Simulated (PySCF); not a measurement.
CH4N (SMILES [CH2]N), doublet, geometry from GFN2-xTB. Base run: DF-SVWN5/aug-cc-pVTZ run with PySCF.

Here is a job for PySCF.
```python
from pyscf import gto, scf, dft
import numpy

mol = gto.Mole()
mol.atom = '''
    C     0.119698    0.720717   -0.007638
    N    -0.084842   -0.657662    0.006840
    H    -0.519385   -1.000904    0.852403
    H    -0.528370   -1.017213   -0.827202
    H     0.466667    1.157685    0.909412
    H     0.456791    1.139761   -0.936660
'''
mol.basis = 'aug-cc-pvtz'
mol.charge = 0
mol.spin = 1
mol.verbose = 4
mol.build()
print('smallest overlap eigenvalue', numpy.linalg.eigvalsh(mol.intor('int1e_ovlp'))[0])

mf = dft.UKS(mol)
mf.xc = 'lda,vwn'
mf = mf.density_fit(auxbasis='def2-universal-jkfit')
mf.kernel()
```

Each row names what was changed in the base input. The threshold rows call `scf.addons.remove_linear_dep_(mf, threshold=t, lindep=t)`, so `lindep`, which decides whether the removal is switched on at all, is set to the same value as the threshold.

```
change                               ΔE vs base (µEh)  basis functions  orbitals kept  dipole (D)  SCF cycles        outcome
-----------------------------------  ----------------  ---------------  -------------  ----------  ----------  -------------
base                                              0.0              184            184        1.27          10      converged
remove_linear_dep_ threshold = 1e-6               0.0              184            184        1.27          10      converged
remove_linear_dep_ threshold = 1e-5               0.0              184            184        1.27          10      converged
remove_linear_dep_ threshold = 1e-2                 -              184              -           -          50  not converged
remove_linear_dep_ threshold = 1e-8               0.0              184            184        1.27          10      converged
cart = on                                       -2018              210            210        1.27          10      converged
remove_linear_dep_ threshold = 1e-4                 -              184              -           -          50  not converged
remove_linear_dep_ threshold = 1e-3                 -              184              -           -          50  not converged
```

Open shells are given as the SCF converged; they aren't shown to be the lowest states, and a large step between rows can be another state.
